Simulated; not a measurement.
Two structures of CH6BNS, singlet, reached by relaxing down either side of one saddle point (PBE0-D4/def2-TZVP). Energies are electronic, without zero-point energy. Computed with an electronic-structure code (basis: def2-TZVPP and def2-QZVPP); correlated methods freeze the cores. Extrapolation: Hartree–Fock as exp(−7.88 √X), correlation as X^−2.97. First:

B1  (-0.084, 0.147, -0.177)
N2  (0.996, -0.441, -0.838)
S3  (-1.150, 1.386, -0.995)
H4  (-0.537, 1.421, -2.189)
C5  (-0.442, -0.225, 1.309)
H6  (1.265, -0.236, -1.785)
H7  (1.583, -1.122, -0.389)
H8  (0.231, -0.979, 1.727)
H9  (-1.463, -0.610, 1.383)
H10  (-0.398, 0.657, 1.955)
(Å)

Second:

```csv
atom,x (Å),y (Å),z (Å)
B1,-0.5846,0.2949,-0.2185
N2,0.7746,-0.0464,-1.0722
S3,-1.7902,1.0265,-1.1578
H4,0.5646,0.2779,-2.0159
C5,-0.4209,-0.1510,1.2799
H6,1.5964,0.4403,-0.7189
H7,0.9892,-1.0417,-1.0932
H8,-0.2292,-1.2278,1.3729
H9,-1.3205,0.0742,1.8511
H10,0.4206,0.3531,1.7726
```

Q: Which bonds change from the first to the second?

A: CH₆BNS ([CH3][B]([NH2])[SH]) → CH₃BS ([CH3][B][S]) + NH₃ (still joined by a long B–N bond); bonds formed: N2–H4; bonds broken: S3–H4; bonds weakened to dative contacts: B1–N2.

Q: Give the saddle point's structure and its height above each. (To be estimated.)

A: By the calculation: 1.907 eV above the first and 0.816 eV above the second (CCSD(T) at an estimated basis limit (MP2 extrapolated from triple and quadruple zeta, plus CCSD(T) − MP2 in triple zeta)).
```csv
atom,x (Å),y (Å),z (Å)
B1,-0.3800,0.2025,-0.1847
N2,0.8622,-0.0821,-1.0705
S3,-1.4953,0.9443,-1.3176
H4,-0.0429,0.4961,-1.8967
C5,-0.4417,-0.1554,1.3313
H6,1.7074,0.4237,-0.8228
H7,1.1010,-1.0611,-1.1967
H8,-0.2872,-1.2304,1.4823
H9,-1.3889,0.1199,1.7943
H10,0.3656,0.3424,1.8812
```

No T1 diagnostic of these runs exceeds 0.016.

Labels in which every atom is bracketed show which atoms are joined, not bond orders.

For scale, one of the runs: CCSD(T)/def2-TZVPP, 219 basis functions, launched by `dft run in.yaml --threads 4 --pin off --events-out ev --progress --plain --max-ram 9574MiB`. The run took 66 s on 4 CPU threads of an Intel Xeon (shared host), with 3.4 GiB of host memory at its peak.
